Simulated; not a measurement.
Molecule: C4H12BNO2, charge 0, multiplicity 1. 
Structure (B3LYP-D3(BJ)/def2-TZVP minimum search):
```xyz
20

C      1.9816    -1.7798     0.5159
O      0.6334    -1.3562     0.6316
B      0.1889    -0.2290    -0.0219
O      1.0610     0.3669    -0.9089
C      1.0989     1.7419    -1.2318
N     -1.1255     0.2246     0.2675
C     -1.9152     1.0788    -0.5942
C     -1.8846    -0.3184     1.3789
H      2.6774    -0.9791     0.7774
H      2.1212    -2.6142     1.2026
H      2.2063    -2.1111    -0.5003
H      2.1450     2.0500    -1.2760
H      0.6464     1.9272    -2.2095
H      0.5856     2.3507    -0.4839
H     -1.3803     1.3200    -1.5079
H     -2.8446     0.5729    -0.8827
H     -2.1949     2.0164    -0.0979
H     -2.7202    -0.9371     1.0284
H     -1.2428    -0.9323     2.0041
H     -2.3047     0.4896     1.9890
```

Property: atomisation energy (electronic, to ground-state atoms), in kcal/mol. Correlated levels leave the core frozen unless marked. UHF or UKS for open shells. Spin-orbit coupling is left out. Non-relativistic. The coupled-cluster limit lacks core correlation, which all-electron functionals hold. CBS marks a two-point X^-3 extrapolation of the correlation energy; Hartree-Fock from the larger set. The bracket is a focal-point correction in the basis named.

| level | program | atomisation energy (kcal/mol) |
|---|---|---|
| BLYP-D3(BJ)/def2-TZVPD | unnamed code + dftd3 | 1923.5 |
| B3LYP-D4/def2-TZVPD | unnamed code + dftd4 | 1927.9 |
| PBE0/STO-3G | unnamed code | 2242.2 |
| B2PLYP-D3(BJ)/def2-TZVPD | unnamed code + dftd3 | 1909.1 |
| B2PLYP/def2-TZVPD | unnamed code | 1901.7 |
| CCSD/6-31G* | unnamed code | 1743.4 |
| RI-MP2/CBS(cc-pVTZ,cc-pVQZ)+[CCSD(T)-MP2]/cc-pVTZ | unnamed code | 1923.9 |
